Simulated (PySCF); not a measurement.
Ranking problems on computed properties.

Each SMILES stands for a single optimised conformer of the isolated species, non-relativistic unless stated; the electronic structure was computed with PySCF and density fitting.

Dipoles, sizes and rotational constants follow the conformer. The torsions of the flexible species, by atom-mapped SMILES:
- `[CH3:1][CH2:2][O:3]/[C:4]([CH3:5])=[CH:6]\[SiH2:7][F:8]`: C1–C2–O3–C4 179°, C2–O3–C4–C5 8°, C4–C6–Si7–F8 179°
- `[Cl:1][c:2]1[cH:3][cH:4][p:5][c:6]([CH:7]2[CH2:8][CH2:9]2)[cH:10]1`: P5–C6–C7–C8 -34°
- `[CH3:1][CH:2]([CH3:3])[C:4]1=[CH:5][CH:6]=[CH:7][CH2:8][CH:9]=[CH:10]1`: C1–C2–C4–C5 130°
- `[OH:1][SiH2:2][Si@H:3]([SiH3:4])[N:5]([SiH3:6])[CH2:7][SiH3:8]`: O1–Si2–Si3–Si4 85°, Si2–Si3–N5–Si6 70°, Si3–N5–C7–Si8 81°, H–O1–Si2–Si3 52°
- `[NH2:1][C:2](=[O:3])[C:4]([F:5])([F:6])[F:7]`: N1–C2–C4–F5 -172°, H–N1–C2–O3 0°, H–N1–C2–O3 -179°
- `[Cl:1][c:2]1[cH:3][c:4]([CH:5]2[CH2:6][CH2:7]2)[cH:8][cH:9][p:10]1`: C3–C4–C5–C6 -35°
- `[CH:1]#[C:2][c:3]1[p:4][cH:5][p:6][c:7]([CH:8]=[CH2:9])[p:10]1`: P6–C7–C8–C9 180°
- `[CH3:1][CH2:2][O:3]/[C:4]([SiH3:5])=[CH:6]\[CH2:7][F:8]`: C1–C2–O3–C4 177°, C2–O3–C4–Si5 -13°, C4–C6–C7–F8 -153°
- `[CH2:1]=[C:2]([C:3]([F:4])=[C:5]([F:6])[F:7])[C:8]([CH3:9])([CH3:10])[CH3:11]`: C1–C2–C3–F4 -136°, C1–C2–C8–C9 -19°
- `[CH3:1][O:2][C@@H:3]1[C@H:4]([SiH3:5])[C@H:6]1[CH2:7][F:8]`: C1–O2–C3–C4 -87°, C4–C6–C7–F8 36°
- `[CH3:1][C:2]([CH3:3])([CH3:4])[c:5]1[cH:6][cH:7][cH:8][cH:9][cH:10]1`: C1–C2–C5–C6 -120°
- `[CH3:1][O:2][SiH2:3]/[CH:4]=[C:5]\[SiH2:6][PH2:7]`: C1–O2–Si3–C4 60°, O2–Si3–C4–C5 -61°, C4–C5–Si6–P7 -9°, H–P7–Si6–C5 -133°, H–P7–Si6–C5 -41°

The conformers of `CCO[C@@H]1C[C@@H](C#N)[SiH2][SiH2]1` aren't listed.

Question: Rank by dipole moment, lowest first (PBE0/pcSseg-1 at GFN2-xTB geometries).
A. `O(CC)/C(=C\CF)[SiH3]`
B. `C#Cc1pcpc(C=C)p1`
C. `O[SiH2][Si@H]([SiH3])N([SiH3])C[SiH3]`
D. `Clc1cc(C2CC2)ccp1`
E. `FC(F)(F)C(=O)N`
F. `Clc1ccpc(C2CC2)c1`
G. `C(/OCC)(=C/[SiH2]F)C`
H. `CC(C)C1=CC=CCC=C1`

Answer: H (0.23 D), B (0.66 D), F (1.00 D), C (2.17 D), A (3.11 D), D (3.57 D), E (3.84 D), G (4.96 D).

Question: Rank by HOMO energy, lowest first (PBE0/pcSseg-1 at GFN2-xTB geometries).
A. `NC(=O)C(F)(F)F`
B. `C=C(C(F)=C(F)F)C(C)(C)C`
C. `CCO/C([SiH3])=C\CF`
D. `O[SiH2][Si@H]([SiH3])N([SiH3])C[SiH3]`
E. `CO[C@@H]1[C@H]([SiH3])[C@H]1CF`
F. `Clc1ccpc(C2CC2)c1`
G. `CCO[C@@H]1C[C@@H](C#N)[SiH2][SiH2]1`

Answer: A (-8.45 eV), G (-7.72 eV), E (-7.32 eV), B (-6.95 eV), F (-6.81 eV), C (-6.66 eV), D (-6.52 eV).

Question: Rank by HOMO–LUMO gap, highest first (PBE0/pcSseg-1 at GFN2-xTB geometries).
A. `FC[C@@H]1[C@H]([C@H]1OC)[SiH3]`
B. `Clc1ccpc(C2CC2)c1`
C. `CC(C)C1=CC=CCC=C1`
D. `CC(C)(C)C1=CC=CC=C1`
E. `CCO/C([SiH3])=C\CF`
F. `CCO[C@@H]1C[C@@H](C#N)[SiH2][SiH2]1`
G. `O[SiH2][Si@H]([SiH3])N([SiH3])C[SiH3]`

Answer: A (8.31 eV), F (7.27 eV), D (6.90 eV), E (6.61 eV), C (5.76 eV), G (5.46 eV), B (5.10 eV).

Q: Give the two extremes of that set in kcal/mol.

A: `Clc1ccpc(C2CC2)c1`: 118 kcal/mol; `CO[C@@H]1[C@H]([SiH3])[C@H]1CF`: 192 kcal/mol.

Question: Rank by smallest rotational constant, highest first (GFN2-xTB).
A. `NC(=O)C(F)(F)F`
B. `CC(C)(C)c1ccccc1`
C. `CO[SiH2]/C=[C]\[SiH2]P` [radical]
D. `C=C(C(F)=C(F)F)C(C)(C)C`
E. `c1(Cl)cc(C2CC2)pcc1`

Answer: A (2.037 GHz), B (0.829 GHz), C (0.739 GHz), D (0.629 GHz), E (0.480 GHz).

Q: By how much do the two ends of that ranking differ?

A: By 1.557 GHz, between `NC(=O)C(F)(F)F` and `Clc1ccpc(C2CC2)c1`.

Timing: 13 timed runs behind this (inputs of 9 to 24 atoms) took 9.5 s to 4.3 min of wall time each (median 71 s), on one thread of various Arm Neoverse and Intel Xeon processors (where recorded). Some hosts were shared, so the times are rough.
